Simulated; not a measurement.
One molecule, several partners

SO₂ beside different partners, each pair relaxed from a docking trial to one local arrangement, named by its closest contact against the van der Waals radii; a more strongly bound one may exist. Pairs that react, share a proton or have a doubtful reference are left out. Counterpoise interaction energies from the frozen fragments; negative means bound. Gas-phase electronic energies, without zero-point energy, by CCSD(T) at an estimated basis limit (MP2 extrapolated from triple and quadruple zeta, plus CCSD(T) − MP2 in triple zeta); the program, def2-TZVPPD and QZVPPD, frozen cores, on PBE0-D4/def2-TZVP structures. Extrapolation: Hartree–Fock as exp(−7.88 √X), correlation as X^−2.97.

```csv
partner,"closest contact, atom of SO₂ first (Å)",interaction energy (kcal/mol)
H₂O,S···O 2.66,?
HBr,O···H 2.13,-2.40
HF,O···H 1.84,-4.34
NH₄⁺,O···H 1.70,-15.00
H₂,O···H 2.84,-0.40
CH₂O (SMILES C=O),S···O 2.62,-5.09
```

Question: What is the interaction energy with H₂O? (Judge from chemistry; the value comes from the calculation.)

Answer: Computed: -4.03 kcal/mol. It counts from the two fragments frozen as in the pair.

No T1 diagnostic of these runs exceeds 0.022. The restricted Hartree–Fock reference is unstable towards an unrestricted one at one or more of these structures. The filled d shells of Br are correlated in sets not built for that, so values that involve them are less sure.

For scale, one of the runs: CCSD(T)/def2-TZVPPD, 242 basis functions, launched by `dft run in.yaml --threads 4 --pin off --events-out ev --progress --plain --max-ram 9574MiB`. Hardware: 4 CPU threads of an Arm Neoverse V1, shared host. Wall time 2.8 min; peak host memory 4.9 GiB.
